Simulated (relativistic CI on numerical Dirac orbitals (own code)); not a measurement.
## What each ingredient does to the levels of Ac2+

Base calculation: Dirac-Coulomb-Breit CI, separate exchange-only KLI orbitals for each configuration, model QED (radiative potential, 1s self-energy scaled to tabulated hydrogen-like ionisation energies), valence Slater integrals scaled by 0.85, P86 correlation energy added to each configuration.

CI space (outside the closed core [Rn]): 7s, 6d, 7p, 5f, 7d, 7f, 8s, 8p, 6f, 9s, 8d, 9p, 5g, 10s, 9d. Levels of other configurations are missing.

Variants: (1) valence Slater integrals scaled by 0.75; (2) non-relativistic limit. Shifts of the energy above 6d ²D3/2, in cm⁻¹, for the lowest level and the first level of each name with at least 55 % of one term (blank where a level changes its place among those of its configuration and J or its character, or is not in the variant):

```
    Level     Base  Δ(1)      Δ(2)
 6d ²D3/2      0.0   0.0       0.0
 7s ²S1/2    103.6   0.0  +22004.5
 6d ²D5/2   2364.1   0.0   -2364.1
5f ²F°5/2  27212.6   0.0  -30148.2
7p ²P°1/2  28873.2   0.0  +16669.0
5f ²F°7/2  29219.2   0.0  -32154.8
7p ²P°3/2  36277.1   0.0   +9265.1
 8s ²S1/2  66531.3   0.0  +14014.3
 7d ²D3/2  69946.4   0.0   +8363.3
 7d ²D5/2  70910.8   0.0   +7398.9
8p ²P°1/2  77919.3   0.0  +12430.4
6f ²F°5/2  79931.7   0.0   +7204.0
6f ²F°7/2  80268.5   0.0   +6867.3
8p ²P°3/2  80884.8   0.0   +9464.9
```

Correlation outside the listed configurations is missing or only estimated: errors of thousands of cm⁻¹ between configurations and terms are usual at this charge. Rates and lifetimes follow the computed energies and can be off by large factors. The fine structure of a lone outer electron comes out too small, for d and f at times inverted, and misplaced configurations move strength between like terms. 6 of the 6 excited levels that our extract of the measured tables holds in this range could be paired (the sources list more); they are missed by 2021 cm⁻¹ on average and 3655 at most, and levels without a partner can miss by more. The computed lowest level isn't the tabulated ground level, which NIST ASD gives as 7s 2S1/2.

Ionisation energy from the two ground configurations alone: base 17.24 eV. The NIST ASD value (semi-empirical) is 17.436 eV.

Run times: 3 timed runs behind this took 1.6 to 2.2 s of wall time each, on one thread (processor not recorded).
